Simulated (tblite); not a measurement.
Compound: C₇H₅ClN (doublet state).
Structure used (GFN2-xTB), in Å, numbered top down from 1:
```xyz
14
C7H5ClN angstrom
C     -3.2291   -1.0231    0.1673
C     -1.9657   -0.8168    0.3050
C     -0.6630   -0.6075    0.4505
C      0.0721    0.3164   -0.3134
C      1.4526    0.5325   -0.1532
C      2.1453   -0.2216    0.8314
N      2.6923   -0.8356    1.6290
C      2.1551    1.4390   -0.9079
Cl     3.8282    1.7019   -0.7153
H     -3.6208   -1.7672   -0.5114
H     -3.9681   -0.4678    0.7268
H     -0.1315   -1.1813    1.2017
H     -0.4433    0.8956   -1.0653
H      1.6753    2.0350   -1.6673
```

Calculated harmonic vibrations of the isolated species, GFN2-xTB (tblite), most abundant isotopes, no scaling. The method is semi-empirical: single wavenumbers can be off by several per cent or more. One conformer, not necessarily the lowest. Open shells enter through the occupations alone, without spin polarisation, and single modes of such species can be off by tens of per cent.

Harmonic wavenumbers (cm⁻¹): 67.1, 83.6, 115.1, 116.8, 184.3, 213.6, 261.6, 318.3, 326.2, 366.2, 495.4, 498.0, 599.8, 656.3, 676.7, 762.3, 764.0, 848.2, 890.5, 890.9, 935.1, 1087.5, 1161.5, 1210.9, 1237.4, 1325.4, 1372.0, 1422.2, 1457.2, 2007.4, 2380.1, 3028.9, 3039.3, 3044.2, 3082.9, 3087.5.

A = 3643, B = 578.8, C = 501.1 MHz; mass 138.011 u (most abundant isotopes); point group Cs, symmetry number 1; spin multiplicity 2.

Question: What is the zero-point energy?

Answer: ½Σν̃ = 20007 cm⁻¹ = 57.20 kcal/mol.

Question: Entropy at 200 K, 1 bar (ideal gas, RRHO, classical rotation)?

Answer: Translation 38.72, rotation 28.91, vibration 18.23, spin (R ln 2) 1.38: S = 87.2 cal/(mol K).

Question: And Cp and H(200 K) − H(0)?

Answer: Cp = 28.16 cal/(mol K), of which vibrations give 20.21 (their classical limit is 36 R = 71.5); H(200 K) − H(0) = 3.65 kcal/mol without the zero-point energy, 2.06 from vibrations.

Question: How do the functions run with temperature in this model?

Answer: 
```
 T (K)  S (cal/(mol K))  Cp (cal/(mol K))  H − H(0) (kcal/mol)  G − H(0) (kcal/mol)  ln q(vib)
   150             79.8              23.7                 2.35                -9.62       2.70
   250             94.0              32.4                 5.16               -18.33       5.28
298.15            100.0              36.2                 6.81               -23.00       6.50
   400            111.6              43.1                10.86               -33.79       9.02
   600            131.1              52.9                20.54               -58.13      13.64
   900            154.4              61.8                37.86              -101.11      19.79
```

q(vib) and H(0) count from the zero-point level.

Question: Which modes carry the vibrational entropy at 200 K?

Answer: 67.1 cm⁻¹: 3.45; 83.6 cm⁻¹: 3.03; 115.1 cm⁻¹: 2.42; 116.8 cm⁻¹: 2.39; 184.3 cm⁻¹: 1.57; 213.6 cm⁻¹: 1.32 cal/(mol K); the other 30 give 4.06 together.

Hindered rotation and anharmonicity are outside this model. Other conformers, if any are populated, would add a mixing term that is left out.

The GFN2-xTB harmonic vibrations run behind this (14 atoms in its input) took 0.52 s of wall time on one thread of Arm Neoverse V1, with a peak memory of 0.18 GiB. The host was shared with other jobs.
